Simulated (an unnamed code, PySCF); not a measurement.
In(F)3(AsH3) (AsF3H3In), SMILES [AsH3].[F][In]([F])[F] (of its parts, which are bonded in the computed structure), neutral, multiplicity 1. Atoms are numbered in the order given.

```xyz
8

In    -0.2216     0.6462     0.5627
F      1.6391     1.0709     1.0167
F     -1.2056    -0.5830     1.7328
F     -1.2431     1.9476    -0.4915
As     0.3188    -1.1827    -1.5298
H      1.1218    -2.4257    -1.2230
H      1.0947    -0.7021    -2.7344
H     -0.8404    -1.8324    -2.2497
```
Charge 0, spin multiplicity 1.

Coordinates come from a B3LYP-D3(BJ)/def2-SVP optimisation. The structure was generated by enumeration; whether it is a known compound was not checked. The def2 effective core potentials stand for the cores of In; spin–orbit coupling is left out.

Two levels are set side by side: PBE-D3(BJ)/def2-SVP (unnamed code) and B3LYP-D3(BJ)/def2-SVP (unnamed code). Each level has its own optimised geometry; the coordinates shown are those of the second. Frequencies come from the Hessian of PySCF at each geometry. Differences are taken from unrounded values.

```csv
quantity,B3LYP-D3(BJ),PBE-D3(BJ),PBE-D3(BJ) minus B3LYP-D3(BJ)
mean bond length (Å),1.893,1.904,0.011
bond In1–F2 (Å),1.962,1.976,0.014
bond In1–F3 (Å),1.962,1.976,0.014
bond In1–F4 (Å),1.962,1.976,0.014
bond In1–As5 (Å),2.831,2.836,0.005
bond As5–H6 (Å),1.511,1.522,0.011
bond As5–H7 (Å),1.511,1.522,0.011
bond As5–H8 (Å),1.511,1.522,0.011
highest harmonic wavenumber (cm⁻¹),2292,2238,-54
mean harmonic wavenumber (cm⁻¹),711,686,-25
zero-point energy (kcal/mol),18.29,17.65,-0.65
```

Exact exchange shortens and stiffens bonds; PBE has none. Differences between two approximate levels are no errors against the true value.
